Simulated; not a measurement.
Species: Er. Configuration: [Kr] 4d10 4f12 5s2 5p5 6s2 7s1 (not the ground configuration). Method: Dirac Kohn-Sham, exchange-only PBE, spin-unpolarised, spherical densities, point nucleus; open shells fill j = l - 1/2 first; computed with a radial shooting solver on a logarithmic mesh with Libxc functionals.

Normalised radial functions P(r) = r R(r) (large component), r in bohr:

r	5p3/2	6p3/2
0.001226	0.0011	0.0003
0.001729	0.0021	0.0006
0.002419	0.0038	0.0011
0.003386	0.0071	0.0020
0.004776	0.0132	0.0037
0.006683	0.0237	0.0067
0.009352	0.0415	0.0117
0.01309	0.0697	0.0197
0.01846	0.1118	0.0317
0.02583	0.1632	0.0462
0.03614	0.2092	0.0593
0.05099	0.2136	0.0605
0.07135	0.1262	0.0356
0.09984	-0.0688	-0.0197
0.1397	-0.2753	-0.0781
0.1971	-0.2701	-0.0759
0.2758	0.0673	0.0204
0.3859	0.4385	0.1242
0.5443	0.3222	0.0847
0.7617	-0.2951	-0.0951
1.066	-0.8458	-0.2281
1.492	-0.8955	-0.1518
2.104	-0.5471	0.1209
2.944	-0.2042	0.3997
4.12	-0.0422	0.5067
5.811	-0.0038	0.3966
8.132	-0.0001	0.2007
11.38	0.0000	0.0606
15.92	0.0000	0.0095
22.46	0.0000	0.0006
31.43	0.0000	0.0000

5p3/2: eigenvalue -31.571 eV, 3 radial nodes at r = 0.0900, 0.262, 0.660 bohr, <r> = 1.50 bohr, 90 % of the charge inside 2.21 bohr. 6p3/2 (empty): eigenvalue -2.895 eV, 4 radial nodes at r = 0.0899, 0.261, 0.647, 1.84 bohr, <r> = 4.87 bohr, 90 % of the charge inside 7.30 bohr.

Run time: the calculation behind this took 0.28 s on one thread of Arm Neoverse N1. The host was shared, so the time is rough.
